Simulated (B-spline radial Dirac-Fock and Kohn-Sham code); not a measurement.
# L3 emission of Fl

System: the free flerovium atom in the configuration [Rn] 5f14 6d10 7s2 7p2 (predicted ground configuration).

Model: independent-particle radiative and Coulomb Auger rates from relativistic LDA hole-state orbitals, with Dirac-Fock energies. Program: an atomic code on a B-spline grid.

| line | multipole | energy (eV) | width (meV) | share (%) |
| --- | --- | --- | --- | --- |
| Lℓ | E1 | 17158.0 | 591 | 6.10 |
| L3-M2 | E2 | 17685.8 | 7.91 | 0.0816 |
| L3-M3 | E2 | 20578.2 | 7.94 | 0.0820 |
| Lα2 | E1 | 21391.6 | 697 | 7.20 |
| Lα1 | E1 | 21870.4 | 6100 | 63.0 |
| Lβ6 | E1 | 25093.3 | 151 | 1.56 |
| L3-N3 | E2 | 26186.8 | 2.35 | 0.0243 |
| Lβ15 | E1 | 26587.4 | 151 | 1.56 |
| Lβ2 | E1 | 26719.7 | 1440 | 14.8 |
| L3-N6 | E2 | 27245.9 | 4.08 | 0.0422 |
| L3-N7 | E2 | 27284.1 | 21.8 | 0.225 |
| Lβ7 | E1 | 27489.8 | 44.9 | 0.464 |
| L3-O4 | E1 | 28020.2 | 37.3 | 0.385 |
| Lβ5 | E1 | 28054.2 | 358 | 3.70 |
| L3-P1 | E1 | 28197.4 | 11.4 | 0.118 |
| L3-O7 | E2 | 28271.2 | 5.15 | 0.0532 |
| L3-P4 | E1 | 28350.6 | 5.33 | 0.0550 |
| L3-P5 | E1 | 28354.7 | 48.3 | 0.498 |

The listed lines hold 99.9 % of the radiative rate. The radiative width is 9.69 eV in the length form and 9.84 eV in the velocity form; the two differ because the transition energies are not eigenvalue differences of the potential that gave the orbitals.

Values without a named source are computed, but for edge energies of neutral atoms, which are taken from tables.
